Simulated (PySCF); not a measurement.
# Orbital picture of SnAt

PBE0 at R = 2.830 Å; Sn def2-SVP with ECP28, At def2-SVP with ECP60; scalar-relativistic core potentials (PySCF 2.14). State: ²Π (doublet), unpaired electrons π ↑. Only the outer orbitals are listed, counted within each symmetry, core potentials removing the inner ones.

```json
{"spin": "α", "orbital": "7σ", "occ.": "1", "ε (eV)": "-20.63", "on Sn (%)": "3", "main shells (%)": "96 At s"}
{"spin": "α", "orbital": "8σ", "occ.": "1", "ε (eV)": "-12.80", "on Sn (%)": "87", "main shells (%)": "86 Sn s, 11 At p"}
{"spin": "α", "orbital": "9σ", "occ.": "1", "ε (eV)": "-7.80", "on Sn (%)": "38", "main shells (%)": "62 At p, 27 Sn p, 10 Sn s"}
{"spin": "α", "orbital": "5π", "occ.": "1", "ε (eV)": "-7.38", "on Sn (%)": "15", "main shells (%)": "85 At p, 14 Sn p"}
{"spin": "α", "orbital": "5π", "occ.": "1", "ε (eV)": "-7.33", "on Sn (%)": "9", "main shells (%)": "90 At p, 9 Sn p"}
{"spin": "α", "orbital": "6π", "occ.": "1", "ε (eV)": "-4.93", "on Sn (%)": "86", "main shells (%)": "86 Sn p, 14 At p"}
{"spin": "α", "orbital": "6π", "occ.": "0", "ε (eV)": "-3.23", "on Sn (%)": "91", "main shells (%)": "90 Sn p, 9 At p"}
{"spin": "α", "orbital": "10σ", "occ.": "0", "ε (eV)": "-1.29", "on Sn (%)": "77", "main shells (%)": "75 Sn p, 23 At p"}
{"spin": "α", "orbital": "11σ", "occ.": "0", "ε (eV)": "3.55", "on Sn (%)": "100", "main shells (%)": "91 Sn s"}
{"spin": "β", "orbital": "7σ", "occ.": "1", "ε (eV)": "-20.60", "on Sn (%)": "3", "main shells (%)": "97 At s"}
{"spin": "β", "orbital": "8σ", "occ.": "1", "ε (eV)": "-12.07", "on Sn (%)": "83", "main shells (%)": "82 Sn s, 15 At p"}
{"spin": "β", "orbital": "9σ", "occ.": "1", "ε (eV)": "-7.60", "on Sn (%)": "39", "main shells (%)": "60 At p, 24 Sn p, 14 Sn s"}
{"spin": "β", "orbital": "5π", "occ.": "1", "ε (eV)": "-7.32", "on Sn (%)": "8", "main shells (%)": "92 At p"}
{"spin": "β", "orbital": "5π", "occ.": "1", "ε (eV)": "-7.12", "on Sn (%)": "5", "main shells (%)": "94 At p"}
{"spin": "β", "orbital": "6π", "occ.": "0", "ε (eV)": "-2.89", "on Sn (%)": "92", "main shells (%)": "92 Sn p"}
{"spin": "β", "orbital": "6π", "occ.": "0", "ε (eV)": "-2.12", "on Sn (%)": "94", "main shells (%)": "94 Sn p"}
{"spin": "β", "orbital": "10σ", "occ.": "0", "ε (eV)": "-1.02", "on Sn (%)": "79", "main shells (%)": "77 Sn p, 21 At p"}
```

Question: Which are the highest filled and the lowest empty level, where do they sit, and how wide is the gap?

Answer: Highest filled α 6π at -4.93 eV (in %: 86 Sn p, 14 At p); lowest empty α 6π at -3.23 eV (in %: 90 Sn p, 9 At p); the gap at PBE0 is 1.70 eV. Both belong to one degenerate shell, split only by its one-sided filling, so this is no excitation gap.

| Property | Result |
| --- | --- |
| bond order (Mayer) | 1.19 |
| ⟨S²⟩ | 0.754 |
| charge on Sn (Mulliken, basis-dependent) | 0.25 |
| charge on Sn (Löwdin, basis-dependent) | 0.10 |
| dipole moment (positive dipole means Sn(−)At(+)) | -2.08 D |
| polarisability along the bond | 118.6 bohr³ |
| polarisability across the bond | 47.1 bohr³ |

Spin–orbit coupling is left out, which matters for elements this heavy, above all for dissociation energies. The state is the lowest determinant that a PBE0 search found; another state may lie lower at other levels.
